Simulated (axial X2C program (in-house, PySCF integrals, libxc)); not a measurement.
Which molecule has these constants?

Computed with an axial X2C code built on PySCF integrals, spin-free (one-electron X2C) or two-component (2c: spin–orbit coupling with atomic mean-field Coulomb and Gaunt terms, which also bring small scalar terms), in Dyall basis sets with cores contracted in-house; open shells are unrestricted.

A two-component PBE0 calculation in a Dyall 3-zeta basis gave Re = 2.218 Å, ωe = 357.5 cm⁻¹, dipole magnitude 2.57 D, Ω = 0.

Question: Which molecule is it?
A. BCl
B. GaCl
C. AlCl
D. TlCl
E. NhCl

Answer: B. The others have NhCl 2.561 Å and 264.2 cm⁻¹ (Ω = 0); BCl 1.721 Å and 834.3 cm⁻¹ (Ω = 0); AlCl 2.155 Å and 468.9 cm⁻¹ (Ω = 0); TlCl 2.500 Å and 278.6 cm⁻¹ (Ω = 0).

Each entry is the lowest single determinant of a limited PBE0 search at one distance. De goes to single-determinant-based atoms at the same level (for ions the charge split of lowest energy) and is withheld (n/a) where an atom does not fit its ground term or J level. Main or longest-lived isotopes. Some light 2c atoms are not at their ground J level, so De misses part of their lowering (0.04 eV or less). The functionals have no current term, which raises determinants with orbital currents.

Run times: 5 timed runs behind this (inputs of 2 atoms) took 1.4 to 31 s of wall time each (median 3.6 s), on 1 to 2 threads of AMD EPYC 7571 or Intel Xeon at 2.3 GHz. The hosts were shared with other jobs, which can slow a run.
